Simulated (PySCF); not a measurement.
The numbers below are computed, except where a source is named.
## CH9ClGeNSi2

CH9ClGeNSi2 is a small molecule (built as: Ge site whose three back bonds go to NHSiH3, CH2SiH3, Cl), neutral, doublet. The structure, one conformer, was relaxed in the gas phase by PBE0-D3(BJ)/def2-SVP. No frequency run checks that it is a minimum.

SMILES: [SiH3][CH2][Ge]([Cl])[NH][SiH3]

Coordinates in Å:
```
Ge1    -0.200    0.898    1.493
N2     -1.510   -0.021    0.577
Si3    -1.554   -1.728    0.220
C4      1.528    0.590    0.591
Si5     1.357    0.605   -1.291
Cl6    -0.742    2.992    1.139
H7     -2.373    0.509    0.473
H8     -2.561   -2.468    1.043
H9     -1.870   -1.974   -1.220
H10    -0.195   -2.263    0.536
H11     2.201    1.394    0.929
H12     1.951   -0.367    0.936
H13     0.577    1.797   -1.731
H14     0.666   -0.636   -1.752
H15     2.712    0.649   -1.923
```

EPR values by unrestricted B3LYP, IGLO-III on C Cl N Si, def2-TZVP-core on Ge, pcH-1 on H (-core: s and p functions uncontracted, three tight s functions added).

(1) Predict g and the largest hyperfine couplings. Where does the spin sit?

(2) How do the isotropic couplings move with BHandHLYP?

Results:

(1) g = 2.0002, 2.0024, 2.0087. The spin sits on Ge1 (61 %, bonded to 1 C + 1 Cl + 1 N) by Mulliken populations.
```
atom  isotope  isotropic (MHz)  dipolar, principal values (MHz)
 Ge1     73Ge           -316.9                -45.6, 22.3, 23.4
  C4      13C             85.0               -14.6, -14.3, 29.0
 Cl6     35Cl             24.3               -20.0, -18.5, 38.5
  N2      14N             19.0                 -8.1, -8.0, 16.0
 H15       1H             22.1                  -1.4, -0.3, 1.7
 Si5     29Si            -14.3                   -7.8, 3.6, 4.3
```

(2) Ge1 -316.9 to -336.3 MHz, C4 85.0 to 86.6 MHz, Cl6 24.3 to 26.3 MHz, N2 19.0 to 21.5 MHz.

Hyperfine couplings lack scalar relativity, which matters from Cu on.

Time and hardware: of two timed runs behind this (inputs of 15 atoms), the shorter needed 5.9 min of wall time and the longer 6.3 min, on one thread of Arm Neoverse V2. The hosts were shared with other jobs.
